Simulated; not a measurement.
The numbers below are computed, except where a source is named.
Task: Species: Bh1.5+. Configuration: [Rn] 5f14 6d4.5 7s1 (fractional occupations, a model configuration). Code: a radial shooting solver on a logarithmic mesh with Libxc functionals. Model: Dirac Kohn-Sham, PBE, spin-unpolarised, spherical densities, finite nucleus; open shells are shared between the two j in proportion to 2j + 1; Fermi nuclear charge, rms radius 5.97 fm (estimated from 0.836 A^(1/3) + 0.57 fm). Some entries of the table are withheld. Estimate them.

orbital  occ.  eigenvalue (eV)  <r> (bohr)
1s1/2       2        -169260.0     0.01070
2s1/2       2              (1)     0.04394
2p1/2       2        -32705.93     0.03454
2p3/2       4        -24315.48     0.04705
3s1/2       2              (2)      0.1157
3p1/2       2        -8447.577      0.1074
3p3/2       4        -6440.447      0.1297
3d3/2       4        -5731.440      0.1108
3d5/2       6        -5369.136      0.1171
4s1/2       2        -2477.786      0.2487
4p1/2       2        -2260.481      0.2446
4p3/2       4        -1699.443      0.2859
4d3/2       4        -1359.560      0.2780
4d5/2       6        -1264.689      0.2894
4f5/2       6        -817.4169      0.2696
4f7/2       8        -790.0708      0.2749
5s1/2       2        -616.6449      0.4974
5p1/2       2        -522.4366      0.5080
5p3/2       4        -368.2925      0.5920
5d3/2       4        -230.8148      0.6345
5d5/2       6        -208.4838      0.6613
6s1/2       2        -109.7873       1.056
6p1/2       2         -78.6745       1.146
5f5/2       6         -51.0475      0.8212
6p3/2       4         -50.9531       1.398
5f7/2       8         -46.9614      0.8433
7s1/2       1         -18.4271       2.656
6d3/2     1.8              (3)       1.954
6d5/2     2.7              (4)       2.089

Result: 
(1) 2s1/2 eigenvalue (eV): -33646.08
(2) 3s1/2 eigenvalue (eV): -8899.705
(3) 6d3/2 eigenvalue (eV): -17.7960
(4) 6d5/2 eigenvalue (eV): -15.9144

The calculation behind this needed 0.17 s on one thread (processor not recorded).
